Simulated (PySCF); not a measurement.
C3H4O (charge 0, multiplicity 1)

These are PySCF with B3LYP-D3(BJ)/def2-TZVP values and carry that method's errors. In this run the bonds changed from the drawn structure [CH2]C([CH2])=O: the ring closed, and the values are those of closed-shell cyclopropanone, O=C1CC1.

* **HOMO**: -6.78 eV
* **dipole moment**: 2.95 D
* **LUMO**: -1.21 eV
* **HOMO–LUMO gap**: 5.56 eV
* **total energy**: -5223.76 eV
* **cost**: about 26 core-seconds (a rough figure)

```xyz
8

C     -0.7962    -0.1528     0.2324
C      0.0696     0.8004    -0.4668
C      0.7501    -0.3778     0.0771
O      0.1590     1.8290    -1.0667
H     -1.1692     0.1045     1.2171
H     -1.4561    -0.7850    -0.3505
H      1.0779    -1.1537    -0.6051
H      1.3650    -0.2645     0.9625
```
Charge 0, spin multiplicity 1.
